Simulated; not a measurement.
Reactions of `C[CH2][AlH][CH3]`.

Program: an electronic-structure code. Geometries: PBE0-D4/def2-TZVP. ΔE: electronic, gas phase. CCSD(T)/CBS is the MP2 limit (def2-TZVPP, def2-QZVPP) plus CCSD(T) − MP2 in def2-TZVPP, frozen cores. This one scheme is used for every species. DFT in def2-TZVPP. No spin–orbit coupling; open shells (•) take unrestricted orbitals. def2 core potentials past Kr. For As, Ge, Nb, Te outer-core shells are correlated without core-valence functions, which leaves a few kJ/mol of doubt a bond. Scalar relativity is left out up to krypton. Each species was taken in one conformer, which may not be the lowest.

```csv
reaction,CCSD/CBS(def2) (kJ/mol),PBE0-D4 (kJ/mol),r2SCAN-D4 (kJ/mol),HF/CBS(def2) (kJ/mol)
`C[CH2][AlH][CH3]` + `[SiH3]N[AsH2]` → `C[AsH]N[SiH3]` + `C[CH2][AlH2]`,21,22,25,20
`C[CH2][AlH][CH3]` + `C=N[SiH2][AlH][SiH3]` → `C[CH2][AlH][AlH][SiH3]` + `C=N[SiH2]C`,-11,-9,-6,-18
`C[CH2][AlH][CH3]` + H₂Te → `C[CH2][AlH][TeH]` + CH₄,-141,-141,-140,-138
`C[CH2][AlH][CH3]` + CH₃SH → `[CH3][AlH][S]C` + `CC`,-132,-133,-136,-135
`C[CH2][AlH][CH3]` + `[NH]=[Nb]([OH])([OH])[F]` → `C[O][Nb](=[NH])([OH])[F]` + `[CH3][AlH][CH3]`,29,28,24,18
`C[CH2][AlH][CH3]` + GeH₄ → `[CH3][AlH][CH2][GeH3]` + CH₄,-65,-60,-64,-55
`C[CH2][AlH][CH3]` + `F[C](F)F`• → `C[CH2][Al][CH3]`• + `FC(F)F`,-103,-104,-95,-82
`C[CH2][AlH][CH3]` + `OB(O)[Te][SiH3]` → `[CH3][AlH][Te][SiH3]` + `CCB(O)O`,-114,-110,-110,-123
`C[CH2][AlH][CH3]` + `[SiH3]S` → `[CH3][AlH][S][SiH3]` + `CC`,-148,-149,-151,-150
`C[CH2][AlH][CH3]` + `FCS` → `[CH3][AlH][S]CF` + `CC`,-134,-134,-137,-138
```

Q: Give the CCSD(T)/CBS values in the same order. (An estimate is asked.)

A: Computed: 20, -10, -142, -133, 28, -66, -105, -111, -149, -135 kJ/mol.

Largest T1 diagnostic: 0.021, for `[NH]=[Nb]([OH])([OH])[F]`.

Wall times of runs on species here (3 to 15 atoms): PBE0-D4/def2-TZVPP single point (28 runs), 0.25 to 9.5 s each on 2 to 4 threads; CCSD(T)/def2-TZVPP single point (28 runs), 0.55 s to 5 min each on 2 to 4 threads, plus one NVIDIA H100 GPU for one of the runs. They ran on various AMD EPYC, Arm Neoverse and Intel Xeon processors (where recorded). Some hosts and some GPUs were shared, and the program was a development build.
